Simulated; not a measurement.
Reactions of C3H8BClO (`CCOB(C)Cl`).

Gas-phase electronic energies from the program, PBE0-D4/def2-TZVP geometries. CBS: MP2 limit from def2 TZ/QZ plus the TZ coupled-cluster correction, frozen cores. This one scheme is used for every species. Functionals use def2-TZVPP. B3LYP here is the variant with VWN-RPA as its local correlation; programs differ in this. One conformer a species, not always the lowest.

```json
{"reaction": "`CCOB(C)Cl` + ethylene → `C=CB(C)Cl` + ethanol", "B3LYP-D4 (eV)": "1.32", "ωB97X-V (eV)": "1.31", "CCSD(T)/CBS(def2) (eV)": "1.30"}
{"reaction": "`CCOB(C)Cl` + `C[SiH](F)[SiH2]O` → `CB(Cl)[SiH2]O` + `CCO[SiH](C)F`", "B3LYP-D4 (eV)": "0.43", "ωB97X-V (eV)": "0.42", "CCSD(T)/CBS(def2) (eV)": "0.38"}
{"reaction": "`CCOB(C)Cl` + CH₃NH₂ → `CB(Cl)CN` + ethanol", "B3LYP-D4 (eV)": "1.51", "ωB97X-V (eV)": "1.47", "CCSD(T)/CBS(def2) (eV)": "1.48"}
{"reaction": "`CCOB(C)Cl` + BH₃ → `BB(C)Cl` + ethanol", "B3LYP-D4 (eV)": "1.63", "ωB97X-V (eV)": "1.62", "CCSD(T)/CBS(def2) (eV)": "1.63"}
{"reaction": "`CCOB(C)Cl` + `C1=CCCC1` → `CC1C=CCC1` + `CCOBCl`", "B3LYP-D4 (eV)": "0.54", "ωB97X-V (eV)": "0.52", "CCSD(T)/CBS(def2) (eV)": "0.51"}
{"reaction": "`CCOB(C)Cl` + `CB(O)S` → `COB(C)S` + `CCOBCl`", "B3LYP-D4 (eV)": "1.02", "ωB97X-V (eV)": "1.03", "CCSD(T)/CBS(def2) (eV)": "1.08"}
{"reaction": "`CCOB(C)Cl` + `BCCB` → `CCOBCl` + `BCC(B)C`", "B3LYP-D4 (eV)": "0.56", "ωB97X-V (eV)": "0.53", "CCSD(T)/CBS(def2) (eV)": "0.53"}
```

Largest T1 diagnostic: 0.012, for `COB(C)S`.

Wall times of runs on species here (4 to 16 atoms): PBE0-D4/def2-TZVPP single point (18 runs), 0.45 to 9.1 s each on 2 to 4 threads, plus one NVIDIA H100 GPU for 3 of the runs; PBE0-D4/def2-TZVP vibrational analysis (13 runs), 3.5 s to 11 min each on 2 to 4 threads, plus one NVIDIA H100 GPU for one of the runs. They ran on various AMD EPYC, Arm Neoverse and Intel Xeon processors (where recorded). Some hosts and some GPUs were shared, and the program was a development build.
